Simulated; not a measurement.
Reactions of CH₆O₃Si, SMILES `OC(O)(O)[SiH3]`.

Computed with an electronic-structure code on PBE0-D4/def2-TZVP structures; ΔE is electronic, products minus reactants. CCSD(T)/CBS is the MP2 limit (def2-TZVPP, def2-QZVPP) plus CCSD(T) − MP2 in def2-TZVPP, frozen cores. This one scheme is used for every species. DFT in def2-TZVPP. def2 core potentials past Kr. For In outer-core shells are correlated without core-valence functions, which leaves a few kJ/mol of doubt a bond. One conformer a species, not always the lowest.

```csv
reaction,PBE-D4 (kJ/mol),B2PLYP (kJ/mol),PBE0-D4 (kJ/mol),ωB97M-V (kJ/mol),CCSD(T)/CBS(def2) (kJ/mol)
`OC(O)(O)[SiH3]` + `C#CNC` → `C#CN[SiH3]` + `CC(O)(O)O`,-109,-126,-120,-126,-130
`OC(O)(O)[SiH3]` + `OC1[SiH2]S1` → `[SiH3]OC1[SiH2]S1` + `OC(O)O`,-97,-115,-106,-110,-113
`OC(O)(O)[SiH3]` + `C=C(C)[SiH2]F` → `C=C(C)[SiH2][SiH3]` + `OC(O)(O)F`,98,123,96,117,123
`OC(O)(O)[SiH3]` + silanol → `OC(O)(O)O[SiH3]` + SiH₄,-9,-16,-18,-21,-13
`OC(O)(O)[SiH3]` + `OBF` → `FBO[SiH3]` + `OC(O)O`,-98,-122,-109,-114,-117
`OC(O)(O)[SiH3]` + `[OH][In]([OH])[Cl]` → `[OH][In]([Cl])[O][SiH3]` + `OC(O)O`,-108,-134,-122,-127,-133
`OC(O)(O)[SiH3]` + `CO[SiH](F)[SiH3]` → `F[SiH]([SiH3])O[SiH3]` + `CC(O)(O)O`,-180,-203,-195,-201,-208
`OC(O)(O)[SiH3]` + `CB(O)S` → `CB(S)O[SiH3]` + `OC(O)O`,-100,-121,-110,-113,-118
`OC(O)(O)[SiH3]` + H–F → `OC(O)(O)F` + SiH₄,-12,-22,-20,-23,-8
`OC(O)(O)[SiH3]` + `O[Si](O)(F)O[SiH3]` → `O[Si](F)(O[SiH3])O[SiH3]` + `OC(O)O`,-117,-140,-129,-133,-136
```

Largest T1 diagnostic: 0.016, for `[OH][In]([OH])[Cl]`.

Wall times of runs on species here (2 to 15 atoms): PBE-D4/def2-TZVPP single point (24 runs), 0.2 to 4.7 s each on 2 to 4 threads, plus one NVIDIA H100 GPU for one of the runs; PBE0-D4/def2-TZVP vibrational analysis (17 runs), 1.2 s to 4.9 min each on 2 to 4 threads. They ran on various AMD EPYC, Arm Neoverse and Intel Xeon processors (where recorded). Some hosts and some GPUs were shared, and the program was a development build.
